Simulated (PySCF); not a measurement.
These compounds are isomers of formula C8H8N2.

A. SMILES N1=CC2=C(N1)C=C(C)C=C2
B. `Cc1cccc2[nH]ncc12`
C. SMILES C1C(N2C(C#C)=CC=N2)C1
D. `InChI=1S/C8H8N2/c1-3-7-10-8(4-2)5-6-9-10/h2-3,5-6H,1,7H2`

Spectrum 1. 13C{1H} NMR (computed): δ 144.0 (CH), 142.1 (CH), 127.6 (C), 124.8 (CH2), 120.3 (CH), 96.4 (CH), 78.1 (C), 57.5 (CH2).

Spectrum 2. 13C{1H} NMR (computed): δ 141.4 (CH), 128.5 (C), 119.0 (CH), 96.0 (CH), 77.8 (C), 32.5 (CH), 10.7 (CH2).

Spectrum 3. 13C{1H} NMR (computed): δ 145.2 (C), 141.3 (C), 137.4 (CH), 127.2 (C), 127.1 (CH), 125.9 (CH), 112.3 (CH), 24.9 (CH3).

Spectrum 4. 13C{1H} NMR (computed): δ 144.8 (C), 136.7 (C), 135.8 (CH), 131.1 (CH), 128.8 (C), 126.0 (CH), 109.4 (CH), 19.5 (CH3).

Computed data (PySCF): PBE0/pcSseg-1 with gauge-including orbitals, GFN2-xTB structure. One computed conformer, isolated molecule, one averaged value for each set of equivalent atoms, non-relativistic Hamiltonian.

Chemical shifts δ = σref − σ; TMS for 13C (σref 186.93), all at this level. Shifts are as computed. Against solution values, carbons near 30 ppm lie about +3 ppm off and those near 130 ppm about +5 ppm. Of 1211 compounds with measured shifts, 218 miss one by over three times the rms of a fit or turn the order of signals round; such compounds aren't used in these exercises.

Which spectrum belongs to which compound?

Answers

1–D, 2–C, 3–A, 4–B.

- Spectrum 1 (D): 8 13C signals; δC 144.0 is an alkene CH; δC 142.1 is an aromatic CH next to a ring nitrogen.
- Spectrum 2 (C): 7 13C signals; δC 141.4 is an aromatic CH next to a ring nitrogen; δC 96.0 is a terminal alkyne carbon.
- Spectrum 3 (A): 8 13C signals; δC 127.1 is an aromatic CH; δC 24.9 is a methyl carbon on an aromatic ring.
- Spectrum 4 (B): 8 13C signals; δC 131.1 is an aromatic CH; δC 19.5 is a methyl carbon on an aromatic ring.

Time and hardware: 4 timed runs behind this (PBE0/pcSseg-1 NMR shielding; inputs of 18 atoms) took 31 s to 1.8 min of wall time each, on one thread of Intel Xeon 6975P-C (where recorded). Some hosts were shared with other jobs.
